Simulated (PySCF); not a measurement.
A GIAO shielding run with PySCF (density fitting, non-relativistic, gas phase) on GaMe2(malonaldehydate), C₅H₉GaO₂:

```
$ OMP_NUM_THREADS=1 python probes_run.py task.json out

{"job": {"kind": "nmr", "xc": "PBE0", "basis": {"default": "pcSseg-1", "Ga": "pcSseg-2"}}, "charge": 0, "multiplicity": 1}
Ga     0.716482    -0.010140     0.502145
C      0.323312    -0.058824     2.422143
H     -0.756466     0.053803     2.600718
H      0.846489     0.747596     2.958160
H      0.645055    -1.016908     2.859158
C      2.409505     0.001179    -0.485229
H      2.228275    -0.097347    -1.566028
H      3.060706    -0.827743    -0.168171
H      2.955011     0.942058    -0.313552
O     -0.398702     1.429289    -0.278732
C     -1.428125     1.260112    -0.988230
C     -1.988206     0.041554    -1.385587
C     -1.444985    -1.198689    -1.032436
O     -0.418289    -1.406650    -0.330188
H     -1.931292     2.185762    -1.326558
H     -2.886126     0.058800    -2.003193
H     -1.961184    -2.104441    -1.404160
```

Hardware: 1 thread of an Intel Xeon, shared host. The job also computes population analyses, field gradients, ring-centre shieldings.

Q: How large is the calculation?

A: 86 electrons, 227 basis functions and 1147 auxiliary functions.

Q: How long does it take, and how much memory does it need?

A: 2.6 min of wall time, with 12 SCF cycles and 5 response iterations; peak memory 1.2 GiB. Times on a shared host scatter by some tens of per cent.

Q: And these other runs on the same molecule and hardware: GIAO shielding at B3LYP/pcSseg-1 (pcSseg-2 on Ga); GIAO shielding at PBE/pcSseg-1 (pcSseg-2 on Ga); spin–spin coupling at PBE/pcJ-1 (pcSseg-1 on Ga)?

A: B3LYP/pcSseg-1 (pcSseg-2 on Ga): 227 functions, 110 s; PBE/pcSseg-1 (pcSseg-2 on Ga): 227 functions, 2.5 min; PBE/pcJ-1 (pcSseg-1 on Ga): 320 functions, 2.7 min.
